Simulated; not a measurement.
Total energies of Cu2(O2CCF3)4(NCMe)2 (C12H6Cu2F12N2O8) from the program at PBE-D4/def2-SVP, gas phase (1 Eh = 27.2114 eV = 2625.5 kJ/mol). The reference geometry is relaxed at PBE-D4/def2-SVP.

```json
{"state": "charge 0 triplet", "geometry": "reference", "energy (Eh)": "-5646.52591"}
{"state": "charge 1 doublet", "geometry": "reference", "energy (Eh)": "-5646.22451"}
{"state": "charge 0 singlet", "geometry": "relaxed at PBE-D4/def2-SVP", "energy (Eh)": "-5646.52403"}
```

Single mean-field runs in def2-SVP are fitted with def2-universal-jkfit.

Task: Work out the vertical ionisation energy to the doublet.

Result: E(charge 1 doublet) − E(charge 0 triplet) = -5646.22451 − (-5646.52591) = 0.30140 Eh = 8.20 eV. For comparison, −ε of the highest occupied level of the spin that leaves is 6.05 eV at this level, 2.15 eV less.

Task: Which of the charge 0 states is lowest, and how far above it are the others?

Result: The triplet, but by less than the method's error, so the order isn't settled. singlet: -5646.52403 − (-5646.52591) = 0.00188 Eh = 4.9 kJ/mol.

A triplet lies near this restricted singlet, and broken spin symmetry wasn't tried.

Run times: 3 timed runs behind this (PBE-D4/def2-SVP single point; inputs of 42 atoms) needed 6.5 to 16 s of wall time each, on one NVIDIA H100 GPU, with 2 threads of AMD EPYC 7R13. The hosts and some GPUs were shared, and the program was a development build.
